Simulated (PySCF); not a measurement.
Species: `CC#C[Si@@H](O)SC[SiH2]C`. The columns A, B, C and D hold Mulliken, IAO, Hirshfeld and ESP-fitted charges (e) of one PBE0/pcSseg-1 density (PySCF), in a shuffled order. Coordinates in Å (GFN2-xTB); the density's dipole moment is (-1.23, -1.93, 0.71) D.

```tsv
atom	x	y	z	A	B	C	D
C1	-4.102	-0.893	0.495	-0.091	-0.557	-0.441	-0.161
C2	-3.070	0.038	0.101	-0.014	+0.293	+0.016	-0.126
C3	-2.233	0.837	-0.239	-0.189	-0.546	-0.417	-0.431
Si4	-0.840	1.949	-0.719	+0.395	+0.834	+1.095	+0.909
O5	-1.117	3.512	-0.392	-0.301	-0.684	-0.781	-0.538
S6	0.873	1.309	0.422	-0.108	-0.387	-0.227	-0.332
C7	0.890	-0.455	-0.052	-0.163	-0.451	-0.617	-0.667
Si8	2.263	-1.371	0.900	+0.344	+0.790	+0.783	+0.681
C9	3.940	-0.597	0.474	-0.212	-0.653	-0.717	-0.626
H10	-4.727	-1.140	-0.363	+0.065	+0.187	+0.177	+0.156
H11	-4.726	-0.449	1.271	+0.066	+0.192	+0.179	+0.157
H12	-3.653	-1.808	0.881	+0.065	+0.188	+0.176	+0.153
H13	-0.558	1.908	-2.145	-0.075	-0.101	-0.144	-0.085
H14	-0.934	3.881	0.467	+0.182	+0.459	+0.373	+0.252
H15	-0.095	-0.859	0.173	+0.032	+0.148	+0.163	+0.199
H16	1.039	-0.502	-1.129	+0.040	+0.161	+0.155	+0.182
H17	1.986	-1.263	2.335	-0.080	-0.155	-0.123	-0.069
H18	2.201	-2.778	0.474	-0.083	-0.200	-0.130	-0.088
H19	3.956	0.453	0.751	+0.039	+0.176	+0.165	+0.154
H20	4.748	-1.096	1.000	+0.043	+0.146	+0.157	+0.140
H21	4.149	-0.660	-0.590	+0.044	+0.160	+0.157	+0.139
```

Problem. Which column most likely holds the ESP-fitted charges?

Solution. B. Σ q r misses the density's dipole by 0.07 D (B), 0.97 D (A), 1.13 D (C), 2.45 D (D). Charges fitted to the outside potential are the only set here that is tied to the molecule's multipoles.

Problem. And the Hirshfeld charges?

Solution. A. The mean sizes are 0.125 e (A), 0.297 e (D), 0.342 e (C), 0.356 e (B), and Hirshfeld charges are commonly the smallest of these schemes.

As computed, A = Hirshfeld, B = ESP-fitted, C = IAO, D = Mulliken. Hydrogens on carbon: Hirshfeld +0.03 to +0.07, ESP-fitted +0.15 to +0.19, IAO +0.16 to +0.18, Mulliken +0.14 to +0.20 e.

The Hirshfeld scheme divides the density at each point in proportion to the densities of the neutral, spherically averaged free atoms. The ESP scheme is a least-squares fit of atom-centred charges to the potential on four shells outside the van der Waals surface, with the total charge fixed.

Isolated species at its GFN2-xTB geometry (one conformer only).

The values belong to the conformer `[CH3:1][C:2]#[C:3][Si@@H:4]([OH:5])[S:6][CH2:7][SiH2:8][CH3:9]`: C3–Si4–S6–C7 54°, Si4–S6–C7–Si8 -176°, S6–C7–Si8–C9 -60°, H–O5–Si4–C3 85°.

Time and hardware: the PBE0/pcSseg-1 NMR shielding run behind this (21 atoms in its input) took 62 s of wall time on one thread of Arm Neoverse V1, with a peak memory of 1.1 GiB. The host was shared with other jobs.
